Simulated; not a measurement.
Starting geometry of a relaxation: F3Na3, start arrangement: trigonal prism, atoms in the order Na-F-Na-F-Na-F.

```xyz
6

Na     1.2937     0.0000     1.1204
F      1.2937     0.0000    -1.1204
Na    -0.6469     1.1204     1.1204
F     -0.6469     1.1204    -1.1204
Na    -0.6469    -1.1204     1.1204
F     -0.6469    -1.1204    -1.1204
```
Charge 0, spin multiplicity 1.

Question: Describe the outcome of relaxing it with B3LYP (VWN5)-D3(BJ)/def2-TZVP, restricted.

Answer: After 50 energy evaluations the energy has fallen by 1213.2 kJ/mol and the atoms rearrange to a planar six-membered ring of alternating Na and F, each atom bonded to two of the other kind (the distance rule below also counts the three Na···Na contacts across the ring, which are not chemical bonds). Against the start: No longer counted as bonds: Na1–F2 (2.24 → 4.11 Å). Newly counted as bonds: Na1–F4 (3.17 → 2.06 Å), Na1–F6 (3.17 → 2.06 Å), F2–Na3 (3.17 → 2.06 Å), F2–Na5 (3.17 → 2.06 Å). The end point (D3h): minimum.

Final geometry:
```xyz
6

Na    -1.5070     0.0423    -1.3233
F      1.5835    -0.0451     1.3832
Na     0.9358     1.7006     0.5093
F     -0.6004     1.8275    -0.8524
Na     0.5715    -1.7430     0.8144
F     -0.9836    -1.7823    -0.5311
```

Bonds are judged by distance (1.2 times the sum of covalent radii, 1.32 for bridging hydrogen, 1.5 where pieces are held stiffly; atoms across a flat four-ring of two O, N, S or halogen bridges, and doubly bridged s-block atoms, are not joined).
